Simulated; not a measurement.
The numbers below are computed, except where a source is named.
All-electron atom: the curium ion Cm82+ in [Ne] 3s2 3p2 (the NIST ground configuration). Level of theory: scalar-relativistic Kohn-Sham, LB94 model potential, spin-polarised, spherical densities, finite nucleus; open shells are filled with parallel spins first (spin-orbit coupling, left out, can overturn this in heavy ions); Fermi nuclear charge, rms radius 5.8153 fm (a radial shooting solver on a logarithmic mesh with Libxc functionals).

Normalised radial functions P(r) = r R(r), r in bohr:

r	2s down	2p down
0.0007966	1.1632	0.0329
0.000891	1.2469	0.0393
0.0009887	1.3283	0.0463
0.001097	1.4130	0.0546
0.001227	1.5076	0.0651
0.001362	1.5981	0.0768
0.001511	1.6908	0.0904
0.00169	1.7922	0.1079
0.001875	1.8870	0.1270
0.002081	1.9812	0.1494
0.002327	2.0806	0.1780
0.002582	2.1694	0.2092
0.002865	2.2527	0.2458
0.003205	2.3338	0.2920
0.003556	2.3984	0.3424
0.003946	2.4495	0.4009
0.004413	2.4856	0.4744
0.004897	2.4975	0.5538
0.005434	2.4842	0.6452
0.006078	2.4367	0.7588
0.006744	2.3566	0.8798
0.007483	2.2369	1.0172
0.00837	2.0585	1.1850
0.009287	1.8421	1.3603
0.01031	1.5733	1.5550
0.01153	1.2224	1.7865
0.01279	0.8387	2.0209
0.01419	0.4006	2.2724
0.01587	-0.1271	2.5591
0.01761	-0.6613	2.8352
0.01954	-1.2266	3.1146
0.02186	-1.8529	3.4103
0.02426	-2.4308	3.6697
0.02691	-2.9823	3.9028
0.0301	-3.5183	4.1099
0.0334	-3.9350	4.2474
0.03706	-4.2485	4.3191
0.04146	-4.4471	4.3099
0.046	-4.4871	4.2127
0.05104	-4.3824	4.0268
0.05709	-4.1145	3.7306
0.06335	-3.7400	3.3768
0.07029	-3.2731	2.9638
0.07862	-2.7084	2.4785
0.08724	-2.1692	2.0178
0.0968	-1.6550	1.5746
0.1083	-1.1654	1.1437
0.1201	-0.7919	0.8051
0.1333	-0.5047	0.5348
0.1491	-0.2869	0.3203
0.1654	-0.1565	0.1847
0.1836	-0.0783	0.0983
0.2053	-0.0333	0.0452
0.2278	-0.0135	0.0198
0.2528	-0.0048	0.0078
0.2828	-0.0014	0.0025
0.3138	-0.0004	0.0007
0.3482	-0.0001	0.0002
0.3894	0.0000	0.0000
0.4321	0.0000	0.0000

2s down: eigenvalue -32374 eV, 1 radial node at r = 0.0155 bohr, <r> = 0.0532 bohr, 90 % of the charge inside 0.0830 bohr. 2p down: eigenvalue -27938 eV, 0 radial nodes, <r> = 0.0499 bohr, 90 % of the charge inside 0.0815 bohr.

The calculation behind this took 0.1 s (wall time) on one thread (processor not recorded).
